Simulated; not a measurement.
Reactions of CH₈InNOSi (`[CH3][In]([NH2])[O][SiH3]`).

Gas-phase electronic energies from the program, PBE0-D4/def2-TZVP geometries. CCSD(T)/CBS adds triple-zeta CCSD(T) − MP2 to the extrapolated MP2 energy (def2 sets, frozen cores). DFT in def2-TZVPP. def2 core potentials past Kr. For Ga, Ge, I, In, Sn, Te outer-core shells are correlated without core-valence functions, which leaves a few kJ/mol of doubt a bond. Scalar relativity is left out up to krypton. Each species was taken in one conformer, which may not be the lowest.

```tsv
reaction	r2SCAN-D4 (kcal/mol)	HF/CBS(def2) (kcal/mol)	B2PLYP (kcal/mol)	PBE-D4 (kcal/mol)
`[CH3][In]([NH2])[O][SiH3]` + `CCI` → `[CH3][In]([CH3])[NH2]` + `[SiH3]OCI`	29.3	33.6	30.4	26.8
`[CH3][In]([NH2])[O][SiH3]` + `CSBO` → `CSBO[SiH3]` + `[CH3][In]([NH2])[OH]`	5.7	6.5	5.6	5.1
`[CH3][In]([NH2])[O][SiH3]` + `C#[C][GeH2][CH3]` → `C#[C][GeH2][SiH3]` + `C[O][In]([CH3])[NH2]`	43.3	49.0	45.2	38.3
`[CH3][In]([NH2])[O][SiH3]` + `[OH][Al]([F])[TeH]` → `[CH3][In]([NH2])[TeH]` + `[OH][Al]([F])[O][SiH3]`	-26.6	-31.3	-27.8	-24.3
`[CH3][In]([NH2])[O][SiH3]` + `OC([SiH3])S` → `[SiH3]OC([SiH3])S` + `[CH3][In]([NH2])[OH]`	2.4	5.2	2.6	1.3
`[CH3][In]([NH2])[O][SiH3]` + `C#[C][AlH][NH2]` → `[CH3][InH][O][SiH3]` + `NC#[C][AlH][NH2]`	10.0	12.0	13.3	8.6
`[CH3][In]([NH2])[O][SiH3]` + `C[SiH](O)[GaH2]` → `O[SiH]([SiH3])[GaH2]` + `C[O][In]([CH3])[NH2]`	48.6	55.6	51.1	42.9
`[CH3][In]([NH2])[O][SiH3]` + `SC[O][SnH3]` → `[NH2][In]([SH])[O][SiH3]` + `CC[O][SnH3]`	-21.4	-27.6	-22.3	-19.6
`[CH3][In]([NH2])[O][SiH3]` + `SC1CO1` → `[SiH3]SC1CO1` + `[CH3][In]([NH2])[OH]`	11.9	18.1	13.5	8.8
```

**Question.** Give the CCSD(T)/CBS values in the same order. (Estimate.)

**Answer.** Computed: 31.8, 5.6, 45.6, -26.6, 2.7, 17.1, 51.3, -21.8, 12.8 kcal/mol.

Largest T1 diagnostic: 0.015, for `[NH2][In]([SH])[O][SiH3]`.

Wall-clock times of runs on species here (6 to 13 atoms): PBE-D4/def2-TZVPP single point (25 runs), 1 to 10 s each on 2 to 4 threads, plus one NVIDIA H100 GPU for 2 of the runs; PBE0-D4/def2-TZVP vibrational analysis (19 runs), 51 s to 4.6 min each on 2 to 4 threads, plus one NVIDIA H100 GPU for 4 of the runs. They ran on various AMD EPYC, Arm Neoverse and Intel Xeon processors (where recorded). Some hosts and some GPUs were shared, and the program was a development build.
